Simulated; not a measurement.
Species: Lr3+. Configuration: [Rn] 5f13 7s1 (not the ground configuration). Method: Dirac Kohn-Sham, PBE, spin-unpolarised, spherical densities, finite nucleus; open shells fill j = l - 1/2 first; Fermi nuclear charge, rms radius 5.95 fm (estimated from 0.836 A^(1/3) + 0.57 fm); computed with a radial shooting solver on a logarithmic mesh with Libxc functionals.

Normalised radial functions P(r) = r R(r) (large component), r in bohr:

| r | 6s1/2 | 5f5/2 | 7s1/2 |
|---|---|---|---|
| 0.000487 | 0.0674 | 0.0000 | 0.0269 |
| 0.0006653 | 0.0812 | 0.0000 | 0.0324 |
| 0.000909 | 0.0968 | 0.0000 | 0.0386 |
| 0.001232 | 0.1133 | 0.0000 | 0.0452 |
| 0.001683 | 0.1305 | 0.0000 | 0.0520 |
| 0.002299 | 0.1462 | 0.0000 | 0.0583 |
| 0.003141 | 0.1572 | 0.0000 | 0.0627 |
| 0.004291 | 0.1585 | 0.0000 | 0.0632 |
| 0.005816 | 0.1441 | 0.0001 | 0.0574 |
| 0.007945 | 0.1056 | 0.0002 | 0.0421 |
| 0.01085 | 0.0371 | 0.0005 | 0.0148 |
| 0.01483 | -0.0591 | 0.0014 | -0.0236 |
| 0.02026 | -0.1633 | 0.0039 | -0.0651 |
| 0.02746 | -0.2284 | 0.0105 | -0.0910 |
| 0.03751 | -0.1940 | 0.0275 | -0.0772 |
| 0.05124 | -0.0184 | 0.0670 | -0.0071 |
| 0.07 | 0.2264 | 0.1484 | 0.0904 |
| 0.09487 | 0.3184 | 0.2843 | 0.1266 |
| 0.1296 | 0.0639 | 0.4670 | 0.0243 |
| 0.1771 | -0.3585 | 0.6009 | -0.1436 |
| 0.2419 | -0.3569 | 0.5166 | -0.1389 |
| 0.3305 | 0.2496 | 0.0942 | 0.1059 |
| 0.4479 | 0.6331 | -0.5268 | 0.2453 |
| 0.6119 | 0.0715 | -1.0240 | -0.0074 |
| 0.8359 | -0.8542 | -1.1003 | -0.3492 |
| 1.142 | -1.1132 | -0.8335 | -0.2658 |
| 1.56 | -0.7032 | -0.4787 | 0.2280 |
| 2.114 | -0.2552 | -0.2134 | 0.6554 |
| 2.889 | -0.0477 | -0.0667 | 0.6829 |
| 3.946 | -0.0039 | -0.0131 | 0.3849 |
| 5.391 | -0.0001 | -0.0013 | 0.1125 |
| 7.365 | 0.0000 | -0.0001 | 0.0142 |

6s1/2: eigenvalue -102.30 eV, 5 radial nodes at r = 0.0124, 0.0525, 0.136, 0.296, 0.626 bohr, <r> = 1.16 bohr, 90 % of the charge inside 1.65 bohr. 5f5/2: eigenvalue -46.008 eV, 1 radial node at r = 0.347 bohr, <r> = 0.944 bohr, 90 % of the charge inside 1.48 bohr. 7s1/2: eigenvalue -27.581 eV, 6 radial nodes at r = 0.0123, 0.0524, 0.135, 0.294, 0.608, 1.37 bohr, <r> = 2.75 bohr, 90 % of the charge inside 3.88 bohr.

Time and hardware: the calculation behind this needed 0.26 s of wall time on one thread (processor not recorded).
